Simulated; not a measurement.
The same path of CH5Ga + FH (9 atoms, charge 0, multiplicity 1) was run 3 times with different band settings. Lost on the way: Ga1–H2, F8–H9. Made: Ga1–F8, H2–H9.

Level of theory: RKS PBE0-D4/def2-SVP.

Relaxed end points:

```xyz
9
Properties=species:S:1:pos:R:3
Ga 0.010 0.068 -0.020
H -0.037 0.301 1.575
H 1.428 0.131 -0.687
C -1.704 0.042 -0.979
H -2.215 -0.915 -0.784
H -2.364 0.845 -0.616
H -1.581 0.150 -2.066
F 0.075 -2.057 0.927
H 0.054 -1.478 1.669
```

```xyz
9
Properties=species:S:1:pos:R:3
Ga 0.128 -0.531 -0.432
H -0.277 0.135 2.014
H 1.479 0.254 -0.487
C -1.688 -0.058 -0.966
H -2.398 -0.828 -0.631
H -1.982 0.915 -0.543
H -1.751 0.024 -2.063
F 0.324 -2.202 0.121
H -0.167 -0.621 2.009
```

Common settings: optimiser quadratic models (default); start path through a guess of the saddle point; force threshold 0.03 eV/Å; iteration limit 60; end points relaxed.

| run | movable images | climbing image | spring |
| --- | --- | --- | --- |
| 1 | 7 | yes | 5.0 eV/Å² |
| 2 | 4 | no | 5.0 eV/Å² |
| 3 | 7 | yes | 2.0 to 10.0 eV/Å², energy-weighted |

(1) What does each run give, and how far can it be trusted?

Results:

(1) Run 1: converged after 15 iterations, highest image 0.262 eV above the first end. A vibrational analysis at the climbing image gives 2 clearly imaginary modes (900i, 55i cm⁻¹): a point of higher order, so a lower path passes nearby.
Run 2: converged after 10 iterations, highest image 0.256 eV above the first end. No image climbed, so the highest image needn't sit at the top of the path.
Run 3: converged after 8 iterations, highest image 0.257 eV above the first end. The order of the stationary point at the top wasn't checked.
The orbitals stay closed-shell, which can raise the energy where a bond breaks towards radicals; this wasn't checked here.

Wall-clock times: PBE0-D4/def2-SVP relaxation (2 runs, 9 atoms), 15 to 26 s each; PBE0-D4/def2-SVP vibrational analysis, 56 s; PBE0-D4/def2-SVP path search (3 runs, 9 atoms), 68 s to 2.7 min each. They ran on 2 threads of Arm Neoverse V2. Launch command: `dft run input.yaml --threads 2 --pin off --max-ram 3072MiB --backend cpu --events-out ev --progress --plain --runs-dir out`. Each time covers all that its run computed. The hosts were shared, and the program was a development build.
